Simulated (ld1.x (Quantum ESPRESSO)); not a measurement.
# Pseudopotential generation for thallium (Tl): TM, PBEsol, scalar-relativistic.

thallium (Tl), norm-conserving Troullier–Martins (Kleinman–Bylander form), made with ld1.x (Quantum ESPRESSO) 7.5 (PBEsol, scalar-relativistic). Core [Xe] 4f14, reference 5d10 6s2 6p1. Waves: 6s (bound): rc 1.65 bohr; 6p (bound): rc 2.25 bohr; 5d (bound): rc 1.40 bohr. Local part: the d channel. Core correction: Bessel-smoothed model core inside 1.10 bohr.

All-electron outer shells of the reference configuration (PBEsol, scalar-relativistic, ld1.x):

```tsv
shell	level (eV)	outermost node (bohr)	outermost maximum (bohr)
4f	-114.08	–	0.36
5p	-76.09	0.50	0.90
5d	-15.48	0.53	1.11
6s	-9.60	1.04	2.08
6p	-2.36	1.23	2.91
```

Does the generator finish with these settings?

Yes, a potential is produced and its reference levels are reproduced.

Estimate the cutoffs (Ry, on a coarse ladder) from which the occupation-weighted sum of valence levels, in a spherical-Bessel basis at the reference potential, stays within 10 and 1 mRy of its value at 400 Ry.

55 Ry and 100 Ry.

What does a ghost test show?

Ghost states, extra bound levels that the all-electron valence spectrum of the same l lacks: s at -63.1 eV, p at -15.5 eV. A true bound ghost makes a file unfit for plane-wave use.

Its largest configuration-test error is -60 meV (5d10 6s0 6p0). 2 of 7 tests not solved or not reliable. Not counted: 5d9 6s2 6p1 (solver errors, printed error -1.1 eV); 5d9 6s2 6p2 (solver errors, printed error -1084 eV).

Cost: the run behind this took 2 s of wall time on one thread (processor not recorded).
